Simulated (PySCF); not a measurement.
Isomers of C6H9ClO, one GFN2-xTB conformer each. Single-point energies are computed at PBE0/pcSseg-1 (PySCF, gas phase, no added dispersion term), electronic only.

Question: Rank them by PBE0/pcSseg-1 energy, lowest first (kJ/mol).
A. `[CH3:1][C:2]1([CH3:3])[CH2:4][C@@H:5]1[C:6](=[O:7])[Cl:8]` with C4–C5–C6–O7 -22°
B. `[CH2:1]=[C:2]([C:3](=[O:4])[Cl:5])[CH:6]([CH3:7])[CH3:8]` with C1–C2–C3–O4 160°, C1–C2–C6–C7 108°
C. `[CH3:1][CH2:2][C@@H:3]1[CH2:4][C@H:5]1[C:6](=[O:7])[Cl:8]` with C1–C2–C3–C4 151°, C4–C5–C6–O7 29°
D. `[Cl:1][C@@H:2]1[CH2:3][CH2:4][C@@H:5]2[O:6][C@@H:7]2[CH2:8]1` with Cl1–C2–C3–C4 170°, C2–C3–C4–C5 53°, C3–C4–C5–O6 48°, C4–C5–O6–C7 -111°
E. `[O:1]=[C:2]([Cl:3])[CH:4]1[CH2:5][CH2:6][CH2:7][CH2:8]1` with O1–C2–C4–C5 -103°, C2–C4–C5–C6 97°, C4–C5–C6–C7 40°, C5–C6–C7–C8 -42°, C6–C7–C8–C4 28° (cyclopentanecarbonyl chloride)
F. `[CH2:1]=[C:2](/[CH:3]=[CH:4]\[Cl:5])[CH2:6][CH2:7][OH:8]` with C1–C2–C3–C4 178°, C1–C2–C6–C7 4°, C2–C6–C7–O8 -63°, C6–C7–O8–H -52°
G. `[CH3:1][C@@H:2]1[CH2:3][C@:4]1([CH3:5])[C:6](=[O:7])[Cl:8]` with C3–C4–C6–O7 -20°
H. `[Cl:1][CH2:2][C@@H:3]1[CH:4]=[CH:5][O:6][CH2:7][CH2:8]1` with Cl1–C2–C3–C4 -178°, C2–C3–C4–C5 -140°, C4–C5–O6–C7 -9°, C5–O6–C7–C8 41°, O6–C7–C8–C3 -61°

Answer: E (0.0), A (59.4), C (65.7), G (68.4), B (71.8), H (96.0), D (98.7), F (189.8).

As drawn, the lowest has a C=O bond, which the highest lacks; the highest has an O–H bond and a C=C bond outside aromatic rings, which the lowest lacks. Neighbours about 10 kJ/mol apart or less (CC1(C)C[C@@H]1C(=O)Cl and CC[C@@H]1C[C@H]1C(=O)Cl; CC[C@@H]1C[C@H]1C(=O)Cl and C[C@@H]1C[C@]1(C)C(=O)Cl; C[C@@H]1C[C@]1(C)C(=O)Cl and C=C(C(=O)Cl)C(C)C; ClC[C@@H]1C=COCC1 and Cl[C@@H]1CC[C@@H]2O[C@@H]2C1) can change places with a better method, another conformer or zero-point energy. GFN2-xTB itself gives, in the same order: 0.0, 65.4, 76.1, 72.3, 106.0, 72.8, 52.5, 207.1. Both levels put the same isomer lowest; measured from each level's own lowest isomer, the values differ by up to 46.2 kJ/mol (Cl[C@@H]1CC[C@@H]2O[C@@H]2C1: 52.5 against 98.7).

Which frontier levels, dipoles and rotational constants go with these structures?

```json
{"SMILES": "O=C(Cl)C1CCCC1", "HOMO (eV, PBE0/pcSseg-1)": "-8.43", "LUMO (eV)": "-0.94", "dipole (D)": "3.13", "A, B, C (MHz)": "3514, 1096, 977.3"}
{"SMILES": "CC1(C)C[C@@H]1C(=O)Cl", "HOMO (eV, PBE0/pcSseg-1)": "-8.28", "LUMO (eV)": "-0.97", "dipole (D)": "3.75", "A, B, C (MHz)": "3009, 1056, 956.6"}
{"SMILES": "CC[C@@H]1C[C@H]1C(=O)Cl", "HOMO (eV, PBE0/pcSseg-1)": "-8.41", "LUMO (eV)": "-0.92", "dipole (D)": "3.75", "A, B, C (MHz)": "2695, 981.4, 835.0"}
{"SMILES": "C[C@@H]1C[C@]1(C)C(=O)Cl", "HOMO (eV, PBE0/pcSseg-1)": "-8.22", "LUMO (eV)": "-0.95", "dipole (D)": "3.44", "A, B, C (MHz)": "2625, 1336, 1082"}
{"SMILES": "C=C(C(=O)Cl)C(C)C", "HOMO (eV, PBE0/pcSseg-1)": "-8.32", "LUMO (eV)": "-2.06", "dipole (D)": "3.37", "A, B, C (MHz)": "3094, 1065, 908.8"}
{"SMILES": "ClC[C@@H]1C=COCC1", "HOMO (eV, PBE0/pcSseg-1)": "-6.65", "LUMO (eV)": "0.35", "dipole (D)": "0.99", "A, B, C (MHz)": "4377, 922.2, 792.0"}
{"SMILES": "Cl[C@@H]1CC[C@@H]2O[C@@H]2C1", "HOMO (eV, PBE0/pcSseg-1)": "-7.89", "LUMO (eV)": "0.74", "dipole (D)": "2.56", "A, B, C (MHz)": "3757, 1148, 968.2"}
{"SMILES": "C=C(/C=C\\Cl)CCO", "HOMO (eV, PBE0/pcSseg-1)": "-6.67", "LUMO (eV)": "-0.97", "dipole (D)": "0.80", "A, B, C (MHz)": "2896, 933.8, 737.9"}
```

Timing: 8 timed runs behind this (PBE0/pcSseg-1 NMR shielding; inputs of 17 atoms) took 29 to 92 s of wall time each (median 33 s), on one thread of various Arm Neoverse and Intel Xeon processors (where recorded). Some hosts were shared with other jobs, which can slow a run.
